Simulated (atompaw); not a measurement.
## Logarithmic derivatives: berkelium (Bk), PAW (atompaw)

atompaw 4.2.0.5 input, output lines left out:

```
Bk 97
LDA-PW scalarrelativistic loggrid 2001 logderivrange -6 5 276
7 7 6 5 0 0
7 1 0
6 2 0
5 3 9
0 0 0
c
c
c
c
c
v
v
c
c
c
c
v
v
c
c
c
v
c
v
3
3.00 2.85 2.70 2.05
n
n
y
1.35
n
y
2.2
n
custom polynom vanderbiltortho besselshape
4 1 vpsmatchnc
2.30
2.30
2.65
3.00
3.00
3.00
1.75
1.75
```

The phase is arctan(r·u′/u) with u = r·R(r), unwrapped; energies in Ry, scanned from -6 to 5 Ry. A pole is an energy at which the radial function vanishes at the test radius. The pseudo phase is shifted by a multiple of π to meet the all-electron one at the reference energy, and phase errors are pseudo minus all-electron; the curves can meet again beyond the range given. Levels narrower than the energy grid can be missing from the lists of poles.

Task: For each channel, where are the poles, and over which energies does the pseudopotential scatter like the atom?

Result:

| channel | radius (bohr) | reference energy (Ry) | poles, all-electron | poles, pseudo | unbroken range about the reference energy with phases within 0.05 rad | phase error 1 Ry above the reference energy (rad) |
| --- | --- | --- | --- | --- | --- | --- |
| s | 3.01 | -0.30 | -3.99, 2.07 | -3.99, 2.05, 3.88 | below 3.4 | -0.000 |
| p | 3.01 | -0.07 | -1.59, 3.91 | -1.59, 2.38 | below 0.8 | -0.085 |
| d | 3.01 | -0.08 | 0.90 | 0.90 | below 3.2 | -0.000 |
| f | 3.01 | -0.27 | -0.21, 3.84 | -0.21, 3.85 | the whole range | +0.000 |

Phases in the p channel:

```json
{"E (Ry)": "-6.00", "all-electron": "1.426", "pseudo": "1.425"}
{"E (Ry)": "-5.76", "all-electron": "1.423", "pseudo": "1.422"}
{"E (Ry)": "-5.52", "all-electron": "1.419", "pseudo": "1.418"}
{"E (Ry)": "-5.28", "all-electron": "1.415", "pseudo": "1.414"}
{"E (Ry)": "-5.04", "all-electron": "1.410", "pseudo": "1.409"}
{"E (Ry)": "-4.80", "all-electron": "1.405", "pseudo": "1.404"}
{"E (Ry)": "-4.56", "all-electron": "1.399", "pseudo": "1.398"}
{"E (Ry)": "-4.32", "all-electron": "1.393", "pseudo": "1.392"}
{"E (Ry)": "-4.08", "all-electron": "1.386", "pseudo": "1.385"}
{"E (Ry)": "-3.84", "all-electron": "1.378", "pseudo": "1.377"}
{"E (Ry)": "-3.60", "all-electron": "1.368", "pseudo": "1.367"}
{"E (Ry)": "-3.36", "all-electron": "1.357", "pseudo": "1.355"}
{"E (Ry)": "-3.12", "all-electron": "1.342", "pseudo": "1.341"}
{"E (Ry)": "-2.88", "all-electron": "1.322", "pseudo": "1.321"}
{"E (Ry)": "-2.64", "all-electron": "1.294", "pseudo": "1.292"}
{"E (Ry)": "-2.40", "all-electron": "1.244", "pseudo": "1.243"}
{"E (Ry)": "-2.16", "all-electron": "1.126", "pseudo": "1.123"}
{"E (Ry)": "-1.92", "all-electron": "0.299", "pseudo": "0.294"}
{"E (Ry)": "-1.68", "all-electron": "-1.470", "pseudo": "-1.470"}
{"E (Ry)": "-1.44", "all-electron": "-1.658", "pseudo": "-1.658"}
{"E (Ry)": "-1.20", "all-electron": "-1.728", "pseudo": "-1.729"}
{"E (Ry)": "-0.96", "all-electron": "-1.774", "pseudo": "-1.775"}
{"E (Ry)": "-0.72", "all-electron": "-1.815", "pseudo": "-1.815"}
{"E (Ry)": "-0.48", "all-electron": "-1.857", "pseudo": "-1.857"}
{"E (Ry)": "-0.24", "all-electron": "-1.907", "pseudo": "-1.907"}
{"E (Ry)": "0.00", "all-electron": "-1.971", "pseudo": "-1.971"}
{"E (Ry)": "0.24", "all-electron": "-2.062", "pseudo": "-2.063"}
{"E (Ry)": "0.48", "all-electron": "-2.205", "pseudo": "-2.211"}
{"E (Ry)": "0.72", "all-electron": "-2.452", "pseudo": "-2.479"}
{"E (Ry)": "0.96", "all-electron": "-2.899", "pseudo": "-2.995"}
{"E (Ry)": "1.20", "all-electron": "-3.511", "pseudo": "-3.683"}
{"E (Ry)": "1.44", "all-electron": "-3.975", "pseudo": "-4.139"}
{"E (Ry)": "1.68", "all-electron": "-4.232", "pseudo": "-4.378"}
{"E (Ry)": "1.92", "all-electron": "-4.379", "pseudo": "-4.522"}
{"E (Ry)": "2.16", "all-electron": "-4.471", "pseudo": "-4.626"}
{"E (Ry)": "2.40", "all-electron": "-4.534", "pseudo": "-4.722"}
{"E (Ry)": "2.64", "all-electron": "-4.580", "pseudo": "-4.839"}
{"E (Ry)": "2.88", "all-electron": "-4.615", "pseudo": "-5.062"}
{"E (Ry)": "3.12", "all-electron": "-4.644", "pseudo": "-5.880"}
{"E (Ry)": "3.36", "all-electron": "-4.668", "pseudo": "-7.170"}
{"E (Ry)": "3.60", "all-electron": "-4.689", "pseudo": "-7.499"}
{"E (Ry)": "3.84", "all-electron": "-4.707", "pseudo": "-7.620"}
{"E (Ry)": "4.08", "all-electron": "-4.725", "pseudo": "-7.685"}
{"E (Ry)": "4.32", "all-electron": "-4.741", "pseudo": "-7.727"}
{"E (Ry)": "4.56", "all-electron": "-4.757", "pseudo": "-7.757"}
{"E (Ry)": "4.80", "all-electron": "-4.773", "pseudo": "-7.781"}
```

The atompaw run behind this took 11 s of wall time on one thread (processor not recorded).
